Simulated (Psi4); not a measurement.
The aim was a calculation of CHO2 (SMILES O=[C-]O), charge -1, singlet, geometry from GFN2-xTB (a gas-phase anion, which may not be bound at this level) with PBE0/cc-pVDZ in Psi4 1.11.

Input for Psi4:
```
memory 2 GB

molecule {
1 -1
O 
C  1 1.499055
O  2 1.253718 1 109.841687
H  1 0.971911 2 107.562135 3 -0.000001
}

set basis cc-pvdz

energy('pbe0')
print_variables()
```

The log (banner, timings and long lists left out):

```
Traceback (most recent call last):
  File "psi4", line 375, in <module>
  File "<string>", line 15, in <module>
  File "site-packages/psi4/driver/molutil.py", line 285, in geometry
  File "site-packages/qcelemental/molparse/from_string.py", line 263, in from_string
  File "site-packages/qcelemental/molparse/from_string.py", line 257, in from_string
  File "site-packages/qcelemental/molparse/from_string.py", line 218, in parse_as_psi4_ish

qcelemental.exceptions.MoleculeFormatError: Unprocessable Molecule remnants under [psi4, xyz, xyz+, psi4+]:
1 -1

Printing out the relevant lines from the Psithon --> Python processed input file:
    from psi4.driver.wrapper_database import database, db, DB_RGT, DB_RXN
    from psi4.driver.wrapper_autofrag import auto_fragments
    psi4_io = core.IOManager.shared_object()
    core.set_memory_bytes(2000000000)

--> geometry("""
    1 -1
    O
    C  1 1.499055
    O  2 1.253718 1 109.841687
    H  1 0.971911 2 107.562135 3 -0.000001

!------------------------------------------------------------------!
!                                                                  !
!  Unprocessable Molecule remnants under [psi4, xyz, xyz+, psi4+]: !
! 1 -1                                                             !
!                                                                  !
!------------------------------------------------------------------!
```

Task: What went wrong, and how is it mended?

Result: Charge and multiplicity are swapped. The program stops before any SCF cycle: `qcelemental.exceptions.MoleculeFormatError: Unprocessable Molecule remnants under [psi4, xyz, xyz+, psi4+]:`. Mend: -1 1.
```diff
 molecule {
-1 -1
+-1 1
 O
```
The mended run converges to -188.92233 Eh.
